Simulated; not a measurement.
Reactions of C₂H₆BF, SMILES `CB(C)F`.

Program: an electronic-structure code. Geometries: PBE0-D4/def2-TZVP. ΔE: electronic, gas phase. CCSD(T)/CBS is the MP2 limit (def2-TZVPP, def2-QZVPP) plus CCSD(T) − MP2 in def2-TZVPP, frozen cores. This one scheme is used for every species, atoms too. DFT in def2-TZVPP. No spin–orbit coupling; open shells (•) take unrestricted orbitals. Bonds to Ga, Se are less sure, by a few kJ/mol each and by 10 to 20 or more in all where they break to atoms, as the def2 sets lack core-valence functions. Scalar relativity is left out up to krypton. One conformer a species, not always the lowest.

| reaction | MP2/CBS(def2) (eV) | ωB97M-V (eV) | r2SCAN-D4 (eV) | HF/CBS(def2) (eV) | CCSD(T)/CBS(def2) (eV) |
| --- | --- | --- | --- | --- | --- |
| `CB(C)F` + `CC(=O)O` → `CB(F)OC(C)=O` + CH₄ | -1.11 | -1.10 | -1.11 | -1.20 | -1.11 |
| `CB(C)F` → `CBF` + `[CH2]` (triplet) | 5.19 | 5.11 | 4.88 | 3.52 | 5.06 |
| `CB(C)F` → `[CH2]B(C)F`• + H• | 4.52 | 4.50 | 4.32 | 3.33 | 4.53 |
| `CB(C)F` + `C#C[Si](Cl)(Cl)C#C` → `C#CB(C)C` + `C#C[Si](F)(Cl)Cl` | -0.09 | -0.09 | -0.13 | -0.15 | -0.10 |
| `CB(C)F` + `[OH][GaH][SeH]` → `C[O][GaH][SeH]` + `CBF` | 1.23 | 1.19 | 1.20 | 1.05 | 1.18 |
| `CB(C)F` + NH₃ → `CB(C)N` + H–F | 0.15 | 0.27 | 0.29 | 0.42 | 0.20 |

Largest T1 diagnostic: 0.015, for `CC(=O)O`.

Wall-clock times of runs on species here (2 to 13 atoms): PBE0-D4/def2-TZVPP single point (15 runs), 0.15 to 7 s each on 2 to 4 threads, plus one NVIDIA H100 GPU for one of the runs; PBE0-D4/def2-TZVP vibrational analysis (14 runs), 1.2 s to 3.9 min each on 2 to 4 threads. They ran on various AMD EPYC and Arm Neoverse processors (where recorded). Some hosts and some GPUs were shared with other jobs. The program was a development build.
